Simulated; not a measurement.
System: BI3, charge 0, singlet. BI3 (SMILES IB(I)I).
B3LYP-D3(BJ)/def2-TZVP minimum from the program:
```xyz
4

B      0.0000     0.0000     0.0000
I      1.9984    -0.3268    -0.6449
I     -0.6995    -0.9035     1.7918
I     -1.2989     1.2304    -1.1469
```
Charge 0, spin multiplicity 1.

Property: atomisation energy (electronic, to ground-state atoms), in kcal/mol. Open shells are spin-unrestricted; no spin-orbit coupling. Cores are frozen in correlated methods (noble-gas shells, and filled d and f shells in the p block). Past Kr the def2 sets carry scalar-relativistic core potentials. CBS(X,Y): correlation extrapolated as X^-3, Hartree-Fock from the larger set. A bracket is a step between two methods taken in the basis named. For partners of very few electrons the exact lower level stands in for a higher one. Spin-orbit terms, left out, reach several kcal/mol for Br and I, and more for heavier atoms.

CCSD(T)/CBS(def2-TZVPP,def2-QZVPP) + [CCSDT(Q) - CCSD(T)]/def2-SVP gives 224.7 kcal/mol.

Q: What does PBE/def2-TZVPD give here, and how do the other levels compare?

A: PBE gives 238.5 kcal/mol, 13.8 kcal/mol above it. Differences of the others: B3LYP/def2-TZVPD -10.0; wB97M-V/def2-TZVPD -3.0; B2PLYP/def2-TZVPD -4.8; CCSD(T)/CBS(def2-TZVPP,def2-QZVPP) -0.4 kcal/mol.
